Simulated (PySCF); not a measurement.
A GIAO shielding run with PySCF (density fitting, scalar relativity only through the core potential, gas phase) on [OsCp(CO)2(CS)]+, [C₈H₅O₂OsS]+:

```
$ OMP_NUM_THREADS=1 python probes_run.py task.json out

{"job": {"kind": "nmr", "xc": "PBE0", "basis": {"default": "pcSseg-1", "Os": "def2-TZVP"}}, "charge": 1, "multiplicity": 1}
Os     0.015211     0.117803    -0.626197
C      0.734457    -1.138743     1.128291
C     -0.693730    -1.153896     1.127914
C     -1.160368     0.176206     1.323258
C     -0.007734     1.024020     1.486016
C      1.149008     0.215995     1.369645
H      1.387404    -2.005736     1.036347
H     -1.322377    -2.033160     0.984364
H     -2.202123     0.487079     1.396462
H     -0.024047     2.095839     1.683609
H      2.179746     0.562656     1.450273
C      1.593450     0.303700    -1.710106
O      2.553451     0.406703    -2.306116
C     -0.810724     1.608102    -1.518057
O     -1.317893     2.502481    -1.998210
C     -0.735788    -1.079332    -1.904632
S     -1.366484    -2.090295    -2.862623
```

Hardware: 1 thread of an Arm Neoverse V1, shared host. The job also computes population analyses, field gradients, ring-centre shieldings.

Problem. How large is the calculation?

Solution. 100 electrons, 259 basis functions and 1380 auxiliary functions.

Problem. How long does it take, and how much memory does it need?

Solution. 99 s of wall time, with 14 SCF cycles and 5 response iterations; peak memory 1.5 GiB. Times on a shared host scatter by some tens of per cent.

Problem. And these other runs on the same molecule and hardware: GIAO shielding at KT2/pcSseg-1 (def2-TZVP on Os)?

Solution. KT2/pcSseg-1 (def2-TZVP on Os): 259 functions, 110 s.
